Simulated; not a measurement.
The curium ion Cm2+, configuration [Rn] 5f5 6d2 7p1 (not the ground configuration). All-electron calculation, Dirac Kohn-Sham, PBE, spin-unpolarised, spherical densities, finite nucleus; open shells fill j = l - 1/2 first; Fermi nuclear charge, rms radius 5.8153 fm. Program: a radial shooting solver on a logarithmic mesh with Libxc functionals.

Spin-orbit splittings of the eigenvalues, e(l+1/2) - e(l-1/2), with zeta = 2 splitting/(2l+1) and mean radii in bohr:

shell  occ.  splitting (eV)  zeta (eV)  <r> j=l-1/2  <r> j=l+1/2
2p        6            4739       3159      0.04254      0.05333
3p        6            1104      736.0       0.1292       0.1486
3d       10           218.4      87.38       0.1278       0.1334
4p        6           294.1      196.0       0.2961       0.3337
4d       10           53.29      21.32       0.3287       0.3396
4f       14           14.39      4.112       0.3249       0.3303
5p        6           73.46      48.98       0.6344       0.7130
5d       10           11.08      4.431       0.7851       0.8118
5f        5           1.580     0.4514        1.123        1.149
6p        6           13.20      8.801        1.451        1.668
6d        2           1.115     0.4461        2.285        2.385
7p        1           1.888      1.259        3.641        4.106

The run behind this took 0.19 s on one thread (processor not recorded).
